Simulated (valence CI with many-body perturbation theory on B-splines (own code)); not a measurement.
## Valence orbitals of Ra LXVIII

Calculated by relativistic CI+MBPT: three valence electrons over a frozen Dirac-Fock core [Ar], a basis of 9 s, 9 p, 10 d, 8 f, 5 g, 3 h, 1 i functions for each j, with the one-electron correlation potential Σ1 (screened to all orders), the two-electron term Σ2, the three-electron term Σ3, Breit, model QED; selected single and double excitations, second order for the rest (own B-spline code, finite nucleus).

No measured spectrum was set against this ion. As an estimate, large intervals hold to a few tenths of a per cent, small ones and those within an open d or f shell to about a per cent. The list stops below the first excitations out of the core. Only levels of the ground parity were solved; by the run's estimate the other parity begins above the list, which can be wrong where configurations are misplaced.

These are the spectroscopic orbitals of the CI (the correlating ones are not listed), shaped by the core and the other valence electrons. h is the expectation value of the core's Dirac-Fock operator, without the valence repulsion; Σ1 is computed up to l = 3 at one energy for each symmetry, that of its lowest orbital but kept below the first core excitation, so for empty shells it is not the orbital's own correlation shift; Breit and QED include the response of the core.

| Orbital | h (hartree) | Σ1 (cm⁻¹) | Breit (cm⁻¹) | QED (cm⁻¹) | ⟨r⟩ (bohr) |
| --- | --- | --- | --- | --- | --- |
| 4s1/2 | -185.91 | -9287 | 33972 | 26989 | 0.2874 |
| 5s1/2 | -114.31 | -3563 | 16162 | 13205 | 0.4672 |
| 6s1/2 | -77.344 | -1789 | 8794 | 7375 | 0.6915 |
| 4p1/2 | -181.72 | -11937 | 54362 | 2943 | 0.2803 |
| 5p1/2 | -112.23 | -4310 | 26385 | 1473 | 0.4622 |
| 6p1/2 | -76.169 | -2130 | 14413 | 832 | 0.6887 |
| 4p3/2 | -170.26 | -10512 | 28641 | 4590 | 0.3008 |
| 5p3/2 | -106.61 | -4044 | 14206 | 2315 | 0.4876 |
| 6p3/2 | -73.006 | -2043 | 8963 | 1317 | 0.7193 |
| 3d3/2 | -303.45 | -23084 | 63555 | -3694 | 0.1323 |
| 4d3/2 | -164.77 | -12032 | 24864 | -1011 | 0.2808 |
| 5d3/2 | -103.96 | -4641 | 12171 | -440 | 0.4718 |
| 3d5/2 | -296.96 | -19693 | 34578 | -258 | 0.1368 |
| 4d5/2 | -162.24 | -10994 | 13456 | 246 | 0.2862 |
| 5d5/2 | -102.69 | -4156 | 6536 | 181 | 0.4784 |
| 4f5/2 | -157.47 | -30942 | 4648 | -976 | 0.2510 |
| 5f5/2 | -100.47 | -11709 | 2015 | -455 | 0.4463 |
| 4f7/2 | -156.49 | -22264 | 901 | -371 | 0.2536 |
| 5f7/2 | -99.954 | -8522 | 548 | -147 | 0.4494 |
| 5g7/2 | -98.666 |  | 467 | -158 | 0.3986 |
| 5g9/2 | -98.405 |  | -14.1 | 0.0 | 0.4003 |

Among the shells of the start configuration 3d3, Σ1 is largest in size for 3d3/2, where it is 0.035 % of h.

Lowest root of each symmetry, sizes in configuration state functions:

| J | Parity | Roots | Reference | Variational | Second order | Change by selected CI (cm⁻¹) | Change by second order (cm⁻¹) |
| --- | --- | --- | --- | --- | --- | --- | --- |
| 1/2 | even | 2 | 43 | 3396 | 820 | -7152 | -1 |
| 3/2 | even | 3 | 71 | 5786 | 1776 | -7391 | -1 |
| 5/2 | even | 3 | 79 | 6926 | 2511 | -5326 | -1 |
| 7/2 | even | 2 | 66 | 7059 | 2616 | -6446 | -2 |
| 9/2 | even | 2 | 49 | 6624 | 2035 | -6258 | -1 |

Run time: the run behind this took 28 s of wall time on one thread of Arm Neoverse V2. The host was shared with other jobs.
